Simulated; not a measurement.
Values are calculated unless marked as measured or tabulated.
All-electron atom: Sg3+ in [Rn] 5f14 6d2.5 7p0.5 (fractional occupations, a model configuration). Code: a radial shooting solver on a logarithmic mesh with Libxc functionals. Model: Dirac Kohn-Sham, exchange-only LDA, spin-unpolarised, spherical densities, point nucleus; open shells are shared between the two j in proportion to 2j + 1.

Radial electron density D(r) = 4 pi r^2 rho(r):

```
   r/bohr * D(r) (the largest magnitude, 212, reaches the edge; | marks zero)
0.0007684 |          *
0.0009017 |            *
  0.00105 |              *
 0.001232 |                *
 0.001446 |                   *
 0.001696 |                       *
 0.001991 |                          *
 0.002336 |                              *
 0.002742 |                                  *
 0.003217 |                                     *
 0.003776 |                                         *
 0.004395 |                                           *
 0.005158 |                                             *
 0.006053 |                                              *
 0.007103 |                                              *
 0.008336 |                                             *
 0.009782 |                                           *
  0.01148 |                                         *
  0.01347 |                                       *
  0.01581 |                                       *
   0.0184 |                                         *
   0.0216 |                                             *
  0.02534 |                                                 *
  0.02974 |                                                     *
   0.0349 |                                                      *
  0.04096 |                                                    *
  0.04806 |                                               *
   0.0564 |                                            *
  0.06619 |                                             *
  0.07706 |                                                 *
  0.09043 |                                                      *
   0.1061 |                                                     *
   0.1245 |                                               *
   0.1461 |                                       *
   0.1715 |                                    *
   0.2013 |                                       *
   0.2362 |                                         *
   0.2771 |                                    *
   0.3226 |                           *
   0.3786 |                  *
   0.4443 |               *
   0.5214 |               *
   0.6119 |               *
   0.7181 |            *
   0.8427 |         *
   0.9889 |      *
     1.16 |    *
    1.351 |   *
    1.585 | *
     1.86 |*
    2.183 |*
    2.562 *
    3.007 *
    3.528 *
     4.14 *
    4.859 *
    5.656 *
    6.638 *
     7.79 *
```

D(r) has 5 maxima, at r = 0.00640, 0.0338, 0.0964, 0.231, 0.530 bohr, and minima at 0.0146, 0.0592, 0.167, 0.466 bohr, inside which lie 2.18, 10.63, 30.29, 63.76 electrons.

Cost: the run behind this took 0.26 s of wall time on one thread (processor not recorded).
